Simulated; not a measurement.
Reactions of `[F][AlH2]`.

Calculated with an electronic-structure code (gas phase, PBE0-D4/def2-TZVP geometries, no zero-point term in ΔE). CBS: MP2 limit from def2 TZ/QZ plus the TZ coupled-cluster correction, frozen cores. Small cases extrapolate CCSD(T) itself. Functionals use def2-TZVPP. Open shells (•) are unrestricted, without spin–orbit coupling. Spin–orbit coupling would lower the free atoms: a little for Al, F. One conformer a species, not always the lowest. Close contacts that the SMILES don't draw, and that count in the energies: H···Al 1.95 Å in `CB[NH][AlH2]`.

```csv
reaction,CCSD(T)/CBS(def2) (kcal/mol)
`[F][AlH2]` + `C=CC(=C)Cl` → `C=[C](Cl)[AlH][F]` + `C=C`,?
`[F][AlH2]` + `O[Si](O)(O)O` → `O[Si](O)(O)[O][AlH2]` + H–F,6.0
`[F][AlH2]` + `CBNCO` → `CB[NH][AlH2]` + `OCF`,?
`[F][AlH2]` + `[CH3][AlH][SiH3]` → `[CH3][Al]([AlH2])[SiH3]` + H–F,43.9
`[F][AlH2]` + `[OH][Al]([SH])[O][SiH3]` → `[OH][Al]([SH])[AlH][F]` + `O[SiH3]`,34.8
`[F][AlH2]` + `[CH3]`• → `[F][AlH]`• + CH₄,-23.6
`[F][AlH2]` + `CNC(C)O` → `C[NH][AlH][F]` + `CCO`,-29.9
`[F][AlH2]` → Al• + F• + 2 H•,288.4
`[F][AlH2]` → `[F][AlH]`• + H•,?
```

(1) Fill in the missing values. (Best estimate.)

Largest T1 diagnostic: 0.018, for Al•.

Extrapolated directly: `[F][AlH2]` + `[CH3]`• → `[F][AlH]`• + CH₄; `[F][AlH2]` → Al• + F• + 2 H•; `[F][AlH2]` → `[F][AlH]`• + H•.

Results:

(1) The calculation gave: `[F][AlH2]` + `C=CC(=C)Cl` → `C=[C](Cl)[AlH][F]` + `C=C`: -4.2 kcal/mol; `[F][AlH2]` + `CBNCO` → `CB[NH][AlH2]` + `OCF`: +29.0 kcal/mol; `[F][AlH2]` → `[F][AlH]`• + H•: +88.9 kcal/mol.

Wall times of runs on species here (2 to 14 atoms): PBE0-D4/def2-TZVPP single point (21 runs), 0.15 to 7 s each; PBE0-D4/def2-TZVP vibrational analysis (17 runs), 1.2 s to 6 min each. They ran on 2 to 4 threads of various AMD EPYC and Arm Neoverse processors (where recorded). Some hosts were shared with other jobs. The program was a development build.
